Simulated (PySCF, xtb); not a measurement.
C4H8OSi, SMILES [SiH3]/C=C1\CCO1.

Harmonic wavenumbers (cm⁻¹) from GFN2-xTB (xtb 6.7.1) at its own minimum, in rising order: 15, 121, 140, 198, 382, 436, 519, 550, 703, 774, 787, 795, 798, 812, 835, 953, 1009, 1034, 1063, 1107, 1113, 1143, 1195, 1241, 1276, 1442, 1474, 1741, 2224, 2239, 2254, 2954, 2973, 3014, 3021, 3063.

Question: What does ωB97X-D3(BJ)/def2-SVP in PySCF 2.14.0 give at its own minimum? (The exact figures need the calculation; the answer reports its results.)

Answer: 92, 119, 151, 190, 398, 475, 578, 665, 767, 798, 837, 844, 928, 958, 958, 982, 1009, 1063, 1063, 1155, 1173, 1204, 1239, 1286, 1389, 1454, 1514, 1787, 2235, 2240, 2246, 3098, 3123, 3166, 3191, 3199. Paired by order, the mean absolute difference is 61 cm⁻¹ and the zero-point energies are 64.9 and 68.0 kcal/mol.
